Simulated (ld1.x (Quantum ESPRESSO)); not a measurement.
# Fe (Z = 26): RRKJ pseudisation with PBEsol, scalar-relativistic reference atom.

ld1.x (Quantum ESPRESSO) 7.5 was run on this input:

```
&input
   title='Fe', zed=26., rel=1, dft='PBESOL', iswitch=3,
   config='[Ar] 3d6 4s1.75 4p0 4f-2',
   nld=4, rlderiv=2.30, eminld=-7.0, emaxld=5.0, deld=0.02
 /
 &inputp
   pseudotype=2, tm=.false., rho0=0.01, lloc=-1, rcloc=1.35,
   nlcc=.true., new_core_ps=.true., rcore=0.50,
   file_pseudopw='Fe.UPF', file_wfcaegen='ae.wfc', file_wfcncgen='nc.wfc', file_beta='beta', file_chi='chi'
 /
4
4S  1  0   1.75   0.00  2.10  2.10  0.0
3P  2  1   6.00   0.00  0.80  0.80  0.0
3D  3  2   6.00   0.00  1.40  1.40  0.0
4F  4  3  -2.00   0.50  1.95  1.95  0.0
 &test
   configts(1)='3p6 3d6 4s1.75 4p0'
 /
```

Command:

```bash
ld1.x < Fe.in > Fe.out
```

Resulting log (shortened: banner, matrices, multipoles, cross overlaps and the repeated all-electron block are left out):

```
Program LD1 v.7.5
     --------------------------- All-electron run ----------------------------

     Fe
     scalar relativistic calculation

     atomic number is 26.00
     dft =PBESOL   lsd =0 sic =0 latt =0  beta=0.20 tr2=1.0E-14
     Exchange-correlation= PBESOL
                           (   1   4  10   8   0   0   0)
     mesh =1191 r(mesh) = 101.18024 a.u. xmin = -7.00 dx = 0.01250
     1 Ry =  13.60569312 eV, c = 137.03599908

     n l     nl                  e(Ry)          e(Ha)          e(eV)
     1 0     1S 1( 2.00)      -514.0265      -257.0133     -6993.6872
     2 0     2S 1( 2.00)       -60.3275       -30.1637      -820.7968
     2 1     2P 1( 6.00)       -51.4456       -25.7228      -699.9535
     3 0     3S 1( 2.00)        -7.0377        -3.5188       -95.7523
     3 1     3P 1( 6.00)        -4.5506        -2.2753       -61.9137
     3 2     3D 1( 6.00)        -0.6985        -0.3492        -9.5034
     4 0     4S 1( 1.75)        -0.5129        -0.2564        -6.9780
     4 1     4P 1( 0.00)        -0.1971        -0.0986        -2.6823

     final scf error:  2.3E-15 reached in  30 iterations

     Etot =   -2542.413752 Ry,   -1271.206876 Ha,  -34591.301304 eV

     Ekin =    2572.530569 Ry,    1286.265285 Ha,   35001.061473 eV
     Encl =   -6078.532516 Ry,   -3039.266258 Ha,  -82702.648045 eV
     Eh   =    1072.163684 Ry,     536.081842 Ha,   14587.530067 eV
     Exc  =    -108.575490 Ry,     -54.287745 Ha,   -1477.244798 eV

     normalization and overlap integrals

     s(1S/1S) =  1.000000  <r> =   0.0585  <r2> =    0.0046  r(max) =   0.0385
     s(2S/2S) =  1.000000  <r> =   0.2672  <r2> =    0.0843  r(max) =   0.2213
     s(2P/2P) =  1.000000  <r> =   0.2357  <r2> =    0.0683  r(max) =   0.1790
     s(3S/3S) =  1.000000  <r> =   0.8114  <r2> =    0.7605  r(max) =   0.6990
     s(3P/3P) =  1.000000  <r> =   0.8584  <r2> =    0.8700  r(max) =   0.7167
     s(3D/3D) =  1.000000  <r> =   1.1344  <r2> =    1.7338  r(max) =   0.7078
     s(4S/4S) =  1.000000  <r> =   2.8948  <r2> =    9.7020  r(max) =   2.3795
     s(4P/4P) =  1.000000  <r> =   4.0234  <r2> =   19.1846  r(max) =   3.1327

     ------------------------ End of All-electron run ------------------------

     --------------------- Generating NC pseudopotential ---------------------

      Generating local potential from pseudized AE potential:
      Matching radius rcloc =   1.3500

      Local pseudo, rcloc= 1.339 Estimated cut-off energy=    13.77 Ry

      Computing core charge for nlcc:

       r > 0.51 : true rho core
      Core charge pseudized with two Bessel functions
      Integrated core pseudo-charge :   5.36

      Wfc   4S  rcut= 2.100  Estimated cut-off energy=        9.67 Ry
      Using 4 Bessel functions for this wfc, rho(0) = 0.010
      This function has    0 nodes for 0 < r <    2.100

      Wfc   3P  rcut= 0.792  Estimated cut-off energy=      279.15 Ry
      This function has    0 nodes for 0 < r <    0.792

      Wfc   3D  rcut= 1.408  Estimated cut-off energy=      118.09 Ry
      This function has    0 nodes for 0 < r <    1.408

      Wfc   4F  rcut= 1.948  Estimated cut-off energy=       73.72 Ry
      This function has    0 nodes for 0 < r <    1.948

     ------------------- End of pseudopotential generation -------------------

     Computing logarithmic derivative in   2.30637
     Computing logarithmic derivative in   2.30637
     Computing the partial wave expansion
     R is outside the sphere for l=    0 j= 0.00
     R is outside the sphere for l=    1 j= 0.00
     R is outside the sphere for l=    2 j= 0.00
     R is outside the sphere for l=    3 j= 0.00

     ---------------------- Testing the pseudopotential ----------------------

     Fe
     scalar relativistic calculation

     atomic number is 26.00   valence charge is 14.00
     dft =PBESOL   lsd =0 sic =0 latt =0  beta=0.20 tr2=1.0E-14
     mesh =1191 r(mesh) = 101.18024 xmin = -7.00 dx = 0.01250

     n l     nl             e AE (Ry)        e PS (Ry)    De AE-PS (Ry)
     2 1     3P   1( 6.00)       -4.55058       -4.55058        0.00000
     3 2     3D   1( 6.00)       -0.69849       -0.69849        0.00000
     1 0     4S   1( 1.75)       -0.51287       -0.51287        0.00000
     3 1     4P   1( 0.00)       -0.19715       -0.19594       -0.00121

     eps = 8.0E-16  iter =  4

     Etot =   -2542.413752 Ry,   -1271.206876 Ha,  -34591.301304 eV
     Etotps =  -190.138705 Ry,     -95.069353 Ha,   -2586.968871 eV

     Ekin =     111.464888 Ry,      55.732444 Ha,    1516.557063 eV
     Encl =    -374.591692 Ry,    -187.295846 Ha,   -5096.579612 eV
     Ehrt =     148.598425 Ry,      74.299213 Ha,    2021.784573 eV
     Ecxc =     -37.705201 Ry,     -18.852600 Ha,    -513.005389 eV
     (Ecc =     -13.923102 Ry,      -6.961551 Ha,    -189.433459 eV)
     Epseu=     -37.905126 Ry,     -18.952563 Ha,    -515.725507 eV

     ---------------------- End of pseudopotential test ----------------------
```

Note: ghost state, extra bound levels that the all-electron valence spectrum of the same l lacks: s at -48.1 eV. A true bound ghost makes a file unfit for plane-wave use.

Generation and configuration tests took about 1.6 s on one core of a shared server CPU.

Transferability test of the new file with ld1.x, input:

```
&input
   title='Fe', zed=26., rel=1, dft='PBESOL', iswitch=2,
   config='[Ar] 3d6 4s1.75 4p0 4f-2'
 /
 &test
   file_pseudo='Fe.UPF', nconf=8,
   configts(1)='3p6 3d6 4s1.75 4p0',
   configts(2)='3p6 3d6 4s2 4p0',
   configts(3)='3p6 3d6 4s1 4p0',
   configts(4)='3p6 3d6 4s0 4p0',
   configts(5)='3p6 3d5 4s0 4p0',
   configts(6)='3p6 3d5 4s2 4p0',
   configts(7)='3p6 3d6 4s1 4p1',
   configts(8)='3p6 3d6 4s0 4p1'
 /
```

```bash
ld1.x < Fe.test.in > Fe.test.out
```

Pseudopotential blocks of its output, shortened (energy terms left out):

```
     ---------------------- Testing the pseudopotential ----------------------

     n l     nl             e AE (Ry)        e PS (Ry)    De AE-PS (Ry)
     2 1     3P   1( 6.00)       -4.55058       -4.55058        0.00000
     3 2     3D   1( 6.00)       -0.69849       -0.69849        0.00000
     1 0     4S   1( 1.75)       -0.51287       -0.51287        0.00000
     3 1     4P   1( 0.00)       -0.19715       -0.19594       -0.00121

     eps = 3.7E-15  iter = 15

     Etot =   -2542.413752 Ry,   -1271.206876 Ha,  -34591.301304 eV
     Etotps =  -190.138707 Ry,     -95.069353 Ha,   -2586.968896 eV

     ---------------------- End of pseudopotential test ----------------------

          ---------------------- Testing the pseudopotential ----------------------

     n l     nl             e AE (Ry)        e PS (Ry)    De AE-PS (Ry)
     2 1     3P   1( 6.00)       -4.40434       -4.40530        0.00096
     3 2     3D   1( 6.00)       -0.55338       -0.55379        0.00040
     1 0     4S   1( 2.00)       -0.39031       -0.39021       -0.00010
     3 1     4P   1( 0.00)       -0.09549       -0.09456       -0.00093

     eps = 5.9E-15  iter = 18

     Etot =   -2542.526533 Ry,   -1271.263267 Ha,  -34592.835771 eV
     Etotps =  -190.251483 Ry,     -95.125742 Ha,   -2588.503296 eV
     dEtot_ae =      -0.112781 Ry
     dEtot_ps =      -0.112776 Ry,   Delta E=      -0.000005 Ry

     ---------------------- End of pseudopotential test ----------------------

          ---------------------- Testing the pseudopotential ----------------------

     n l     nl             e AE (Ry)        e PS (Ry)    De AE-PS (Ry)
     2 1     3P   1( 6.00)       -5.03237       -5.02851       -0.00386
     3 2     3D   1( 6.00)       -1.17477       -1.17314       -0.00163
     1 0     4S   1( 1.00)       -0.90596       -0.90662        0.00066
     3 1     4P   1( 0.00)       -0.53612       -0.53419       -0.00193

     eps = 4.6E-15  iter = 20

     Etot =   -2541.883795 Ry,   -1270.941898 Ha,  -34584.090870 eV
     Etotps =  -189.608487 Ry,     -94.804244 Ha,   -2579.754891 eV
     dEtot_ae =       0.529957 Ry
     dEtot_ps =       0.530220 Ry,   Delta E=      -0.000263 Ry

     ---------------------- End of pseudopotential test ----------------------

          ---------------------- Testing the pseudopotential ----------------------

     n l     nl             e AE (Ry)        e PS (Ry)    De AE-PS (Ry)
     2 1     3P   1( 6.00)       -5.75858       -5.74679       -0.01179  !
     3 2     3D   1( 6.00)       -1.88776       -1.88261       -0.00515  !
     1 0     4S   1( 0.00)       -1.46946       -1.47214        0.00268
     3 1     4P   1( 0.00)       -1.03466       -1.03209       -0.00257

     eps = 6.1E-15  iter = 13

     Etot =   -2540.699320 Ry,   -1270.349660 Ha,  -34567.975261 eV
     Etotps =  -188.422369 Ry,     -94.211185 Ha,   -2563.616936 eV
     dEtot_ae =       1.714433 Ry
     dEtot_ps =       1.716337 Ry,   Delta E=      -0.001905 Ry

     ---------------------- End of pseudopotential test ----------------------

          ---------------------- Testing the pseudopotential ----------------------

     n l     nl             e AE (Ry)        e PS (Ry)    De AE-PS (Ry)
     2 1     3P   1( 6.00)       -7.11442       -7.11187       -0.00254
     3 2     3D   1( 5.00)       -3.17346       -3.16654       -0.00691  !
     1 0     4S   1( 0.00)       -2.27969       -2.27442       -0.00528  !
     3 1     4P   1( 0.00)       -1.75335       -1.74931       -0.00404

     eps = 7.5E-16  iter = 12

     Etot =   -2538.186606 Ry,   -1269.093303 Ha,  -34533.788044 eV
     Etotps =  -185.915205 Ry,     -92.957603 Ha,   -2529.505230 eV
     dEtot_ae =       4.227147 Ry
     dEtot_ps =       4.223502 Ry,   Delta E=       0.003645 Ry

     ---------------------- End of pseudopotential test ----------------------

          ---------------------- Testing the pseudopotential ----------------------

     n l     nl             e AE (Ry)        e PS (Ry)    De AE-PS (Ry)
     2 1     3P   1( 6.00)       -5.49753       -5.52044        0.02291  !
     3 2     3D   1( 5.00)       -1.58458       -1.59497        0.01039  !
     1 0     4S   1( 2.00)       -1.03486       -1.03151       -0.00335
     3 1     4P   1( 0.00)       -0.62423       -0.62386       -0.00037

     eps = 4.6E-15  iter = 24

     Etot =   -2541.480352 Ry,   -1270.740176 Ha,  -34578.601748 eV
     Etotps =  -189.200197 Ry,     -94.600098 Ha,   -2574.199819 eV
     dEtot_ae =       0.933400 Ry
     dEtot_ps =       0.938510 Ry,   Delta E=      -0.005110 Ry

     ---------------------- End of pseudopotential test ----------------------

          ---------------------- Testing the pseudopotential ----------------------

     n l     nl             e AE (Ry)        e PS (Ry)    De AE-PS (Ry)
     2 1     3P   1( 6.00)       -4.53209       -4.52888       -0.00321
     3 2     3D   1( 6.00)       -0.67642       -0.67554       -0.00089
     1 0     4S   1( 1.00)       -0.46829       -0.46967        0.00138
     3 1     4P   1( 1.00)       -0.15574       -0.15523       -0.00051

     eps = 1.4E-15  iter = 21

     Etot =   -2542.222653 Ry,   -1271.111327 Ha,  -34588.701273 eV
     Etotps =  -189.946232 Ry,     -94.973116 Ha,   -2584.350137 eV
     dEtot_ae =       0.191099 Ry
     dEtot_ps =       0.192475 Ry,   Delta E=      -0.001377 Ry

     ---------------------- End of pseudopotential test ----------------------

          ---------------------- Testing the pseudopotential ----------------------

     n l     nl             e AE (Ry)        e PS (Ry)    De AE-PS (Ry)
     2 1     3P   1( 6.00)       -5.14151       -5.13199       -0.00952  !
     3 2     3D   1( 6.00)       -1.27821       -1.27460       -0.00361
     1 0     4S   1( 0.00)       -0.96948       -0.97239        0.00290
     3 1     4P   1( 1.00)       -0.59325       -0.59235       -0.00090

     eps = 2.6E-15  iter = 15

     Etot =   -2541.510683 Ry,   -1270.755342 Ha,  -34579.014423 eV
     Etotps =  -189.232171 Ry,     -94.616085 Ha,   -2574.634843 eV
     dEtot_ae =       0.903069 Ry
     dEtot_ps =       0.906536 Ry,   Delta E=      -0.003467 Ry

     ---------------------- End of pseudopotential test ----------------------
```
